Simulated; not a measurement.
Results of a calculation; reference values are marked as such.
Correlation energies from several functionals, in hartree. Species: Tc2+ [Kr] 4d5; Fr4+ [Hg] 6p3. Code: a radial shooting solver on a logarithmic mesh with Libxc functionals. Model: non-relativistic Kohn-Sham, LDA (Slater exchange, Perdew-Wang correlation), spin-polarised, spherical densities, point nucleus. Every spin shell is full or empty, so the densities are truly spherical. Functionals are evaluated on that one density, not self-consistently.

functional     Tc2+     Fr4+
PW92        -3.8591  -8.8839
Wigner      -2.0910  -4.4542
PBE         -2.1057  -5.2235
PBEsol      -2.3933  -5.8440
LYP         -2.0265  -4.5721
P86         -2.3843  -5.8709
PW91        -2.2828  -5.6096
AM05        -3.5862  -8.3878
TPSS        -2.1058  -5.2189
SCAN        -2.0990  -5.2536
r2SCAN      -2.1140  -5.2724
Tao-Mo      -2.0246  -5.1114

Of two timed runs behind this, the shorter took 0.2 s of wall time and the longer 0.32 s, on one thread (processor not recorded).
